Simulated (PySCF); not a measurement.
Someone meant to run MN15/cc-pVTZ run with PySCF on HNaO, charge -1, doublet, at a GFN2-xTB geometry (such geometries of metal compounds can be far from the true shape) (a state made from the parent by changing its charge; the spin is typed, not shown lowest) (in this run its highest filled SCF level lies above zero, so its values depend strongly on the basis, on diffuse functions most of all).

Here is a job for PySCF.
```python
from pyscf import gto, scf, dft

mol = gto.Mole()
mol.atom = '''
Na   -0.00000000   -0.00000000   -1.21477043
O     0.00000000    0.00000000    1.37739347
H     0,00000000    0.00000000    2.34332695
'''
mol.basis = 'cc-pvtz'
mol.charge = -1
mol.spin = 1
mol.verbose = 4
mol.build()

mf = dft.UKS(mol)
mf.xc = 'mn15'
mf.kernel()
```

What the program printed (banner, timings and long lists left out):

```
PySCF version 2.14.0

[INPUT] verbose = 4
[INPUT] num. atoms = 3
[INPUT] num. electrons = 21
[INPUT] charge = -1
[INPUT] spin (= nelec alpha-beta = 2S) = 1
[INPUT] symmetry False subgroup None
[INPUT] Mole.unit = angstrom
[INPUT] Symbol           X                Y                Z      unit          X                Y                Z       unit  Magmom
[INPUT]  1 Na     0.000000000000   0.000000000000  -1.214770430000 AA    0.000000000000   0.000000000000  -2.295583416920 Bohr   0.0
[INPUT]  2 O      0.000000000000   0.000000000000   1.377393470000 AA    0.000000000000   0.000000000000   2.602896424064 Bohr   0.0
[INPUT]  3 H      0.000000000000   0.000000000000   0.000000000000 AA    0.000000000000   0.000000000000   0.000000000000 Bohr   0.0

nuclear repulsion = 25.8300663538064
number of shells = 24
number of NR pGTOs = 121
number of NR cGTOs = 78
basis = cc-pvtz
ecp = {}

******** <class 'pyscf.dft.uks.UKS'> ********
method = UKS
initial guess = minao
damping factor = 0
level_shift factor = 0
DIIS = <class 'pyscf.scf.diis.CDIIS'>
diis_start_cycle = 1
diis_space = 8
diis_damp = 0
SCF conv_tol = 1e-09
SCF conv_tol_grad = None
SCF max_cycles = 50
direct_scf = True
direct_scf_tol = 1e-13
number electrons alpha = 11  beta = 10
XC library pyscf.dft.libxc version 7.1.2
    S. Lehtola, C. Steigemann, M. J. T. Oliveira, and M. A. L. Marques,  SoftwareX 7, 1–5 (2018)
XC functionals = mn15
    H. S. Yu, X. He, S. L. Li, and D. G. Truhlar,  Chem. Sci. 7, 5032–5051 (2016)
    H. S. Yu, X. He, S. L. Li, and D. G. Truhlar,  Chem. Sci. 7, 5032–5051 (2016)
radial grids:
    Treutler-Ahlrichs [JCP 102, 346 (1995); DOI:10.1063/1.469408] (M4) radial grids

becke partition: Becke, JCP 88, 2547 (1988); DOI:10.1063/1.454033
pruning grids: <function nwchem_prune>
grids dens level: 3
symmetrized grids: False
atomic radii adjust function: <function treutler_atomic_radii_adjust>
small_rho_cutoff = 0
Set gradient conv threshold to 3.16228e-05
tot grids = 41992
init E= -237.653166178543

cycle= 1 E= -237.388191978573  delta_E= 0.265  |g|= 0.862  |ddm|= 0.862
cycle= 2 E= -230.082145677224  delta_E= 7.31  |g|= 2.16  |ddm|= 7.15
cycle= 3 E= -237.637891795831  delta_E= -7.56  |g|= 0.416  |ddm|= 7.12
cycle= 4 E= -237.787253243071  delta_E= -0.149  |g|= 0.159  |ddm|= 0.982
cycle= 5 E= -237.794072873604  delta_E= -0.00682  |g|= 0.127  |ddm|=  2.9
cycle= 6 E= -237.800667199411  delta_E= -0.00659  |g|= 0.0617  |ddm|= 1.28
cycle= 7 E= -237.80233444677  delta_E= -0.00167  |g|= 0.0203  |ddm|= 1.63
cycle= 8 E= -237.802998588693  delta_E= -0.000664  |g|= 0.00668  |ddm|= 0.999
cycle= 9 E= -237.803033937065  delta_E= -3.53e-05  |g|= 0.00325  |ddm|= 0.124
cycle= 10 E= -237.803041743811  delta_E= -7.81e-06  |g|= 0.000874  |ddm|= 0.0167
cycle= 11 E= -237.803043384634  delta_E= -1.64e-06  |g|= 0.000302  |ddm|= 0.00669
cycle= 12 E= -237.80304370836  delta_E= -3.24e-07  |g|= 0.00019  |ddm|= 0.00996
cycle= 13 E= -237.803043863496  delta_E= -1.55e-07  |g|= 0.000105  |ddm|= 0.00223
cycle= 14 E= -237.803043887712  delta_E= -2.42e-08  |g|= 2.08e-05  |ddm|= 0.00108
cycle= 15 E= -237.803043889499  delta_E= -1.79e-09  |g|= 6.56e-06  |ddm|= 0.000319
cycle= 16 E= -237.803043889587  delta_E= -8.74e-11  |g|= 3.79e-06  |ddm|= 0.000104
Extra cycle  E= -237.803043889588  delta_E= -1.08e-12  |g|= 6.8e-06  |ddm|= 1.31e-05
converged SCF energy = -237.803043889588  <S^2> = 0.75545788  2S+1 = 2.0054505
```

Problem. Why isn't this the intended calculation, and what should change?

Solution. A coordinate of atom 3 has a decimal comma. The run ends without an error, but with the wrong result: -237.80304 Eh against -237.98279 Eh for the correct input (112.8 kcal/mol). Signs: nuclear repulsion 25.83 Eh in place of 23.98 Eh; <S^2> 0.76 in place of 0.75. Mend: use a decimal point.
```diff
 mol.atom = '''
-Na   -0.00000000   -0.00000000   -1.21477043
-O     0.00000000    0.00000000    1.37739347
-H     0,00000000    0.00000000    2.34332695
+    Na   -0.000000   -0.000000   -1.214770
+    O     0.000000    0.000000    1.377393
+    H     0.000000    0.000000    2.343327
 '''
```
